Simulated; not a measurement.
U XV, configuration [Xe] 4f14 5d(3/2: 3, 5/2: 6) 6s1 (not the ground configuration). Method: Dirac Kohn-Sham, PBE, spin-unpolarised, spherical densities, finite nucleus; Fermi nuclear charge, rms radius 5.8571 fm; computed with a radial shooting solver on a logarithmic mesh with Libxc functionals.

Radial electron density D(r) = 4 pi r^2 rho(r):

```
   r/bohr * D(r) (the largest magnitude, 178, reaches the edge; | marks zero)
 0.001936 |               *
 0.002236 |                  *
 0.002562 |                     *
 0.002958 |                        *
 0.003417 |                           *
 0.003914 |                               *
 0.004521 |                                  *
 0.005179 |                                     *
 0.005981 |                                        *
 0.006908 |                                          *
 0.007914 |                                           *
  0.00914 |                                           *
  0.01047 |                                          *
  0.01209 |                                         *
  0.01397 |                                       *
    0.016 |                                      *
  0.01848 |                                      *
  0.02117 |                                       *
  0.02445 |                                         *
  0.02801 |                                             *
  0.03235 |                                                  *
  0.03736 |                                                     *
   0.0428 |                                                      *
  0.04943 |                                                    *
  0.05664 |                                                 *
  0.06541 |                                             *
  0.07554 |                                           *
  0.08654 |                                             *
  0.09995 |                                                  *
   0.1145 |                                                    *
   0.1322 |                                                  *
   0.1515 |                                            *
    0.175 |                                    *
   0.2021 |                                *
   0.2315 |                                 *
   0.2674 |                                    *
   0.3063 |                                     *
   0.3538 |                                *
   0.4086 |                        *
   0.4681 |                 *
   0.5406 |            *
   0.6193 |           *
   0.7153 |          *
    0.826 |        *
   0.9464 |     *
    1.093 |   *
    1.252 | *
    1.446 |*
    1.657 *
    1.913 *
     2.21 *
    2.532 *
    2.924 *
```

D(r) has 4 maxima, at r = 0.00885, 0.0421, 0.117, 0.292 bohr, and minima at 0.0180, 0.0743, 0.209 bohr, inside which lie 2.07, 10.91, 30.14 electrons.

Time and hardware: the run behind this took 0.17 s of wall time on one thread (processor not recorded).
